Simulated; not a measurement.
Polarisability of neutral lawrencium, [Rn] 5f14 7s2 7p1, at imaginary frequency. Calculated with a radial shooting solver on a logarithmic mesh with Libxc functionals: scalar-relativistic Kohn-Sham, PBE, spin-polarised, spherical densities, finite nucleus; open shells are filled with parallel spins first (spin-orbit coupling, left out, can overturn this in heavy ions); Fermi nuclear charge, rms radius 5.95 fm (estimated from 0.836 A^(1/3) + 0.57 fm). Response by self-consistent Sternheimer equations with the Hartree and adiabatic LDA kernel, the relativistic mass of each level held fixed and spin-orbit coupling left out.

w (hartree),alpha1(iw) (bohr^3)
0.00266,158.4
0.0143,158.4
0.0360,147.2
0.0697,115.2
0.118,80.51
0.186,52.94
0.280,33.36
0.413,20.57
0.605,12.71
0.892,7.944
1.35,4.923
2.12,2.878
3.59,1.470
6.94,0.5718
17.5,0.1276

Static values: alpha1 = 158.4 bohr^3 (23.47 angstrom^3; uncoupled 134.7). C6 = 2471, triple-dipole C9 = 276700 atomic units. One-pole (London) frequency 4 C6 / (3 alpha1^2) = 0.131 hartree, against 0.078 for minus the highest occupied eigenvalue. Recommended static value: 320 bohr^3 (Schwerdtfeger and Nagle, 2023 table).

The run behind this took 2.3 s (wall time) on one thread (processor not recorded).
